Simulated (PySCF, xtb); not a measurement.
C2H7O2, SMILES OCC[OH2+], charge +1. One conformer was computed; it need not be the lowest.

Harmonic wavenumbers (cm⁻¹) from GFN2-xTB (xtb) at its own minimum, in rising order: 140, 276, 451, 509, 577, 846, 925, 972, 1019, 1064, 1085, 1109, 1177, 1194, 1209, 1270, 1319, 1330, 1430, 1456, 2019, 2971, 3002, 3024, 3045, 3373, 3534.

Q: What does PBE-D3(BJ)/def2-SVP run with PySCF 2.14.0 give at its own minimum? (The exact figures need the calculation; the answer reports its results.)

A: 207, 209, 537, 538, 636, 689, 843, 897, 964, 1027, 1046, 1069, 1158, 1217, 1224, 1356, 1374, 1392, 1442, 1453, 1889, 3022, 3026, 3105, 3113, 3650, 3655. Paired by order, the mean absolute difference is 67 cm⁻¹ and the zero-point energies are 57.6 and 58.2 kcal/mol.
